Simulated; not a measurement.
All-electron atom: Er in [Xe] 4f12 6s2 (the NIST ground configuration).

Method: scalar-relativistic Kohn-Sham, r2SCAN, spin-polarised, spherical densities, finite nucleus; open shells are filled with parallel spins first (spin-orbit coupling, left out, can overturn this in heavy ions); meta-GGA in the generalised Kohn-Sham scheme; Fermi nuclear charge, rms radius 5.2516 fm; computed with a radial shooting solver on a logarithmic mesh with Libxc functionals.

Energy parts (eV):
total: -356099.12
kinetic: 386019.43
electron-nucleus: -873904.68
Hartree: 139354.14
exchange-correlation: -7568.01

Orbitals (lengths in bohr, moments of r in powers of bohr; r(max) is where P^2 peaks):
| orbital | occ. | eigenvalue (eV) | <r^4> | r(max) |
|---|---|---|---|---|
| 1s up | 1 | -57444.34 | 8.655e-07 | 0.01286 |
| 1s down | 1 | -57444.34 | 8.655e-07 | 0.01286 |
| 2s up | 1 | -9673.727 | 0.0001344 | 0.07320 |
| 2s down | 1 | -9673.724 | 0.0001344 | 0.07320 |
| 2p up | 3 | -8553.010 | 0.0001023 | 0.05956 |
| 2p down | 3 | -8553.002 | 0.0001023 | 0.05956 |
| 3s up | 1 | -2176.746 | 0.005059 | 0.2070 |
| 3s down | 1 | -2175.624 | 0.005053 | 0.2069 |
| 3p up | 3 | -1834.104 | 0.005356 | 0.2037 |
| 3p down | 3 | -1832.981 | 0.005347 | 0.2037 |
| 3d up | 5 | -1404.770 | 0.004220 | 0.1666 |
| 3d down | 5 | -1403.909 | 0.004210 | 0.1665 |
| 4s up | 1 | -435.0700 | 0.1237 | 0.4741 |
| 4s down | 1 | -432.6922 | 0.1237 | 0.4740 |
| 4p up | 3 | -321.8632 | 0.1636 | 0.4954 |
| 4p down | 3 | -319.5021 | 0.1638 | 0.4954 |
| 4d up | 5 | -169.5431 | 0.2564 | 0.5121 |
| 4d down | 5 | -167.1895 | 0.2578 | 0.5120 |
| 4f up | 7 | -4.0506 | 3.331 | 0.5099 |
| 4f down | 5 | -2.0040 | 5.137 | 0.5110 |
| 5s up | 1 | -53.9580 | 4.685 | 1.113 |
| 5s down | 1 | -52.9154 | 4.829 | 1.118 |
| 5p up | 3 | -27.7350 | 10.18 | 1.272 |
| 5p down | 3 | -27.0591 | 10.57 | 1.280 |
| 6s up | 1 | -3.9535 | 552.9 | 3.414 |
| 6s down | 1 | -3.8847 | 582.2 | 3.453 |

The highest occupied level is 4f down at -2.004 eV. The spin density at the nucleus is 4.580 e/bohr^3 (1s 0.006, 2s -0.276, 3s -8.069, 4s 2.307, 5s 9.674, 6s 0.937). Spin moment in Bohr magnetons: 2. The density falls to 0.001 e/bohr^3 at r = 5.15 bohr. Summed over all electrons, <r^2> = 75.77 bohr^2, which gives a Langevin (diamagnetic) susceptibility term of -60 x 10^-6 cm^3/mol. The electron density at the nucleus is 9.193e+05 e/bohr^3 (large components only).

The calculation behind this took 0.82 s (wall time) on one thread (processor not recorded).
